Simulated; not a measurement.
## Two structures, one formula

The two ends of one reaction step of CH$_{5}$BFNO, closed shell (PBE0-D4/def2-TZVP).

A:

B1  (-0.934, 0.579, -0.460)
O2  (-0.193, -0.649, 0.226)
C3  (1.011, -0.420, 0.978)
N4  (-1.025, 0.306, -1.746)
H5  (-0.040, -1.121, -0.619)
F6  (-1.187, 1.473, 0.505)
H7  (1.366, -1.375, 1.360)
H8  (0.740, 0.238, 1.799)
H9  (1.764, 0.053, 0.346)
H10  (-1.501, 0.917, -2.389)
(Å)

B:

```tsv
atom	x (Å)	y (Å)	z (Å)
B1	-0.4558	0.3353	-0.4646
O2	0.3072	-0.6346	0.1051
C3	1.0481	-0.3651	1.2769
N4	-1.1920	0.0752	-1.6270
H5	-1.1845	-0.8218	-2.0753
F6	-0.5104	1.5611	0.0872
H7	1.5657	-1.2830	1.5559
H8	0.3970	-0.0605	2.1009
H9	1.7880	0.4224	1.1094
H10	-1.7632	0.7710	-2.0686
```

Basis: def2-TZVPP; cores frozen in the correlated methods. B3LYP uses VWN-RPA correlation.

Task: Which structure is lower at CCSD(T), and by how much? (An estimate is asked for; the value comes from the calculation.)

Result: By the calculation: B, by 64.39 kcal/mol (electronic energy, against the other). By their contacts, A is CH₅BFNO ([CH3][OH][B]([NH])[F]) and B is CH₅BFNO ([CH3][O][B]([NH2])[F]).

All methods give the same order:

| method | E(B) − E(A) (kcal/mol) |
| --- | --- |
| SPW92 | -61.77 |
| PBE-D4 | -61.72 |
| BLYP-D4 | -61.60 |
| r2SCAN-D4 | -64.70 |
| B97M-V | -65.36 |
| PBE0-D4 | -65.23 |
| B3LYP-D4 | -64.63 |
| r2SCAN0-D4 | -66.87 |
| BHLYP-D4 | -68.42 |
| CAM-B3LYP-D4 | -65.98 |
| wB97X-V | -66.01 |
| wB97M-V | -64.50 |
| B2PLYP | -64.78 |
| PBE-QIDH | -66.58 |
| RPA on PBE | -63.29 |
| HF | -72.89 |
| MP2 | -64.16 |
| CCSD | -66.03 |
| CCSD(T) | -64.39 |

The T1 diagnostic stays at or below 0.013.

Labels in which every atom is bracketed show which atoms are joined, not bond orders.

For scale, one of the runs: CCSD(T)/def2-TZVPP, 225 basis functions, launched by `dft run in.yaml --threads 4 --pin off --events-out ev --progress --plain --max-ram 9574MiB`. Time: 87 s of wall clock on 4 CPU threads of an Arm Neoverse V1; the host was shared. Peak host memory: 4 GiB.
